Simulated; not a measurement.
Isolated molecules relaxed with PBE0-D4/def2-TZVP; ΔE leaves out vibrations. CCSD(T)/CBS is the MP2 limit (def2-TZVPP, def2-QZVPP) plus CCSD(T) − MP2 in def2-TZVPP, frozen cores. Functionals use def2-TZVPP. For Ga outer-core shells are correlated without core-valence functions, which leaves a few kJ/mol of doubt a bond. Scalar relativity is left out up to krypton. One conformer a species, not always the lowest.

Reaction (redistribution): `B[CH2][Ga]([CH3])[F]` + `CC[SiH2][SiH3]` → `[CH3][Ga]([F])[SiH3]` + `BC[SiH2]CC`

```tsv
level	ΔE (kcal/mol)	difference from CCSD(T)/CBS
PBE-D4	-1.1	-0.1
PBE0-D4	-1.3	-0.3
B2PLYP	-1.5	-0.5
PBE	-1.0	0.0
PBE0	-1.2	-0.2
MP2/def2-TZVPP	-0.7	0.3
SCS-MP2/def2-TZVPP	-1.1	-0.1
CCSD/def2-TZVPP	-1.1	-0.1
CCSD(T)/def2-TZVPP	-0.8	0.2
HF/CBS(def2)	-2.8	-1.8
CCSD(T)/CBS	-1.0	0
```

Largest T1 diagnostic among the species: 0.014.

In def2-TZVPP, CCSD(T) changes the Hartree–Fock value by +1.8 kcal/mol (the triples alone add +0.3 kcal/mol) and MP2 changes it by +1.9 kcal/mol.

CCSD(T)/CBS has its own doubt, a few kJ/mol and more with outer-core shells, so smaller differences from it don't rank the levels.

Wall times of runs on species here (10 to 16 atoms): PBE-D4/def2-TZVPP single point (4 runs), 2.5 to 4.3 s each; CCSD(T)/def2-TZVPP single point (4 runs), 2.5 to 21 min each. They ran on 4 threads of Arm Neoverse V1 or Arm Neoverse V2 (where recorded). Some hosts were shared with other jobs. The program was a development build.
